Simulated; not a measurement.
```yaml
crystal:
  periodic: [false, false, false]
  atoms:
    - {symbol: C, position_ang: [0.428215, -1.213558, 2.025553]}
    - {symbol: C, position_ang: [0.491693, -0.319005, 1.046193]}
    - {symbol: F, position_ang: [1.420895, 0.669856, 1.151947]}
    - {symbol: Ga, position_ang: [-0.651494, -0.283243, -0.569689]}
    - {symbol: Al, position_ang: [-0.333202, 1.538996, -2.272010]}
    - {symbol: H, position_ang: [1.086868, -1.172837, 2.888143]}
    - {symbol: H, position_ang: [-0.300727, -2.011154, 1.968156]}
    - {symbol: H, position_ang: [-1.682129, -1.477266, -0.581518]}
    - {symbol: H, position_ang: [-1.136492, 2.908843, -2.167864]}
    - {symbol: H, position_ang: [0.676353, 1.359339, -3.488912]}
basis:
  gaussian: {orbitals: pcseg-2}
total_charge: -1
magnetization: {spin_polarized: true, initial_magnetization: 9}
hamiltonian: {xc: {name: BLYP}, dispersion: d4}
accuracy: high
scf: {lower_state_search: off}
output: {forces: true}
```

```sh
$ dft run in.yaml --threads 4 --pin off --events-out ev --progress --plain --max-ram 10444MiB
```

Output, abridged:

```
Functional definition: BLYP
  name "BLYP"
  cite "Becke, Phys. Rev. A 38, 3098 (1988) doi:10.1103/PhysRevA.38.3098"
  cite "Lee, Yang & Parr, Phys. Rev. B 37, 785 (1988) doi:10.1103/PhysRevB.37.785"
  parameter beta = 0.0042
  parameter a = 0.04918
  parameter b = 0.132
  parameter c = 0.2533
  parameter d = 0.349
  exchange = b88_x(beta = beta)
  correlation = lyp_c(a = a, b = b, c = c, d = d)
these checks for a lower state are left out or cut short: stability, starts, cluster_reference, orbital_swaps, neighbouring_geometries, increment
4219 factors; integrals over basis functions are off by at most 1.8e-8 eV
mean field evaluation 1: about -63766.4834 eV, gradient 1.0e2 eV
mean field evaluation 2: about -63421.3992 eV, gradient 2.6e2 eV
mean field evaluation 4: about -63757.7869 eV, gradient 9.5e1 eV
mean field evaluation 8: about -63829.6533 eV, gradient 1.1e1 eV
mean field evaluation 16: about -63831.4636 eV, gradient 4.8e-2 eV
mean field evaluation 32: about -63831.4635 eV, gradient 1.0e-5 eV
mean field -63831.46353671 eV, -2345.7630184539 hartree, gradient 6.3e-8 eV, S^2 24.761511; 0 other end points of the search recorded, 0 dependent functions left out
the calculation of the forces begins
reference -63831.46359648 eV, -2345.7630206506 hartree; 40, 31 occupied and 197, 206 virtual orbitals, 4219 factors
Total energy: -63831.97672435 eV, -2345.7818777520 hartree
Atom 0 at     0.428215    -1.213558     2.025553 Å, force    -0.537495    -5.958949     6.367793 eV/Å
Atom 1 at     0.491693    -0.319005     1.046193 Å, force     2.527886     5.880133    -3.531386 eV/Å
Atom 2 at     1.420895     0.669856     1.151947 Å, force    -0.275148     0.104240    -0.510769 eV/Å
Atom 3 at    -0.651494    -0.283243    -0.569689 Å, force    -0.428158     0.822387    -1.561373 eV/Å
Atom 4 at    -0.333202     1.538996    -2.272010 Å, force     0.029140    -0.318189     0.415227 eV/Å
Atom 5 at     1.086868    -1.172837     2.888143 Å, force     0.100621    -0.000609     0.142408 eV/Å
Atom 6 at    -0.300727    -2.011154     1.968156 Å, force    -0.338303    -0.556327     0.191914 eV/Å
Atom 7 at    -1.682129    -1.477266    -0.581518 Å, force    -1.335459    -1.853269     0.342690 eV/Å
Atom 8 at    -1.136492     2.908843    -2.167864 Å, force    -1.245104     2.113285     0.072625 eV/Å
Atom 9 at     0.676353     1.359339    -3.488912 Å, force     1.502019    -0.232702    -1.929129 eV/Å
Dipole moment:     0.196872    -0.340538     0.667851 e Å
Checks for a lower state left out: stability, starts, cluster_reference, orbital_swaps, neighbouring_geometries, increment
```

Problem. What is wrong with this run?

Solution. The spin is set far too high for this molecule. The run converged. The result belongs to that input, not to the molecule as meant.
